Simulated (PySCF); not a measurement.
## Relativistic terms along the 10-electron series

Hartree-Fock calculated with PySCF 2.14 for the closed shells 1s1/2, 2s1/2, 2p1/2, 2p3/2, each ion in its own even-tempered s, p basis with a Gaussian nucleus. DC is four-component Dirac-Coulomb; Gaunt and Breit enter at first order (for levels, after relaxing the spinors in their mean field); X2C-1e keeps the bare 1/r₁₂; QED is absent.

Interval 2p3/2 − 2p1/2 (occupied levels) in eV:

| ion | bare X2C-1e | screened X2C-1e | DC | DC+Breit | bare/DC+Breit | screened/DC+Breit |
| --- | --- | --- | --- | --- | --- | --- |
| P⁵⁺ | 1.147 | 0.9934 | 0.9755 | 0.9290 | 1.235 | 1.069 |
| Mn¹⁵⁺ | 12.06 | 11.09 | 10.97 | 10.68 | 1.129 | 1.038 |
| Br²⁵⁺ | 53.28 | 50.18 | 49.85 | 48.90 | 1.090 | 1.026 |
| Ag³⁷⁺ | 193.0 | 184.4 | 183.8 | 181.1 | 1.066 | 1.019 |
| La⁴⁷⁺ | 449.7 | 433.0 | 432.1 | 426.6 | 1.054 | 1.015 |
| Ho⁵⁷⁺ | 923.2 | 893.1 | 892.6 | 882.3 | 1.046 | 1.012 |
| Ir⁶⁷⁺ | 1739 | 1688 | 1690 | 1671 | 1.041 | 1.010 |
| Ra⁷⁸⁺ | 3265 | 3176 | 3184 | 3151 | 1.036 | 1.008 |
| No⁹²⁺ | 6840 | 6664 | 6696 | 6627 | 1.032 | 1.005 |

The bare one-electron operator overshoots most at low Z (ratio 1.23 for P⁵⁺, 1.03 for No⁹²⁺), because the two-electron spin-orbit terms, set mainly by the inner electrons, fall against the nuclear term as σ/Z; here (ratio − 1) × Z is 3.5 for the first ion and 3.3 for the last. From Z = 25 to 102 the DC+Breit interval grows as Z to the power 4.57.

Run times: 9 timed runs behind this took 41 s to 2.2 min of wall time each (median 67 s), on one thread of various Arm Neoverse and Intel Xeon processors. The hosts were shared with other jobs.
